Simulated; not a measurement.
Consider the formal exchange of groups at the Si–Si bond: `N[SiH]([AlH2])[SiH3]` + `CC(F)(F)Cl` → `FC(F)([SiH3])Cl` + `C[SiH](N)[AlH2]`.

Computed with an electronic-structure code on PBE0-D4/def2-TZVP structures; ΔE is electronic, products minus reactants. CBS: MP2 limit from def2 TZ/QZ plus the TZ coupled-cluster correction, frozen cores. DFT in def2-TZVPP. B3LYP here is the variant with VWN-RPA as its local correlation; programs differ in this. One conformer a species, not always the lowest.

Is it downhill or uphill in electronic energy at CCSD(T)/CBS, and by how much? (Best estimate.)

The program gave: Uphill: ΔE = +14.8 kJ/mol.

What do these levels give: r2SCAN-D4, B3LYP-D4, PBE0, CCSD/def2-TZVPP, HF/CBS(def2), MP2/CBS(def2)? (Best estimate.)

Computed: r2SCAN-D4 20.4, B3LYP-D4 12.6, PBE0 24.8, CCSD/def2-TZVPP 17.1, HF/CBS(def2) 15.1, MP2/CBS(def2) 9.1 kJ/mol.

Largest T1 diagnostic among the species: 0.013.

Wall-clock times of runs on species here: CCSD(T)/def2-TZVPP single point (4 runs), 50 s to 2.1 min each. They ran on 4 threads of Arm Neoverse V1 or Intel Xeon Platinum 8175M. Shared hosts; development build.
